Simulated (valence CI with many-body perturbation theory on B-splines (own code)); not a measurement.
# Ds⁷⁹⁺: key properties

Computed by configuration interaction combined with many-body perturbation theory (CI+MBPT): three valence electrons over a frozen Dirac-Fock core [Ar] 3d10, a basis of 11 s, 11 p, 10 d, 8 f, 5 g, 2 h functions for each j, with the one-electron correlation potential Σ1, the two-electron term Σ2, the three-electron term Σ3, Breit, model QED; selected CI, second order for the rest, scaled by the run's own slope (own B-spline code, finite nucleus).

The last digits are not significant, and no measured levels were compared; by estimate large intervals hold to a few tenths of a per cent, small ones and those within an open d or f shell to about a per cent.

Levels are named by their leading jj configuration (3d3/2^4 stands for four electrons in 3d with j = 3/2), which in mixed levels can hold well under half, so a name can repeat and another be missing.

Rates and lifetimes use the calculated energies. Strong lines usually hold to 10 to 20 %, long lifetimes can be off by a factor of two.

Problem. What is the ground level?

Solution. (4s^2 4p1/2) J=1/2, composition 100 % 4s2 4p 2P°, g = 0.644.

Problem. How well does LS coupling describe the low levels?

Solution. Among the lowest 20 levels the leading LS term, summed over configurations, holds 64 % on average. For single configurations the figures are 63 % in LS and 98 % in jj coupling. Terms mix most in the J = 3/2 level at 1373.7 eV, where the leading one holds 33 %.

Problem. Name the longest-lived excited levels whose lifetime is computed, and their main decay.

Solution. (4s 4p3/2 4d5/2) J=9/2 at 2351.2 eV lives 210 ps, mostly by M1 to (4s 4p1/2 4d5/2) J=7/2; (4s^2 4p3/2) J=3/2 at 866.3 eV lives 120 ps, mostly by E1 to (4s 4p1/2^2) J=1/2.

Problem. What is the ionisation energy?

Solution. 7351 eV; NIST lists 7350 ± 140 eV (theoretical).

Problem. Among levels below 3166.0 eV, which E1 lines absorb most strongly from the ground level?

Solution. to (4s^2 4d3/2) J=3/2 at 1.063 nm, f = 1.24; to (4s 4p1/2 4p3/2) J=3/2 at 1.148 nm, f = 0.655; to (4s 4p1/2 4p3/2) J=1/2 at 1.144 nm, f = 0.564.

Cost: the calculation behind this took 1.8 min on one thread of Arm Neoverse V1. The host was shared, so the time is rough.
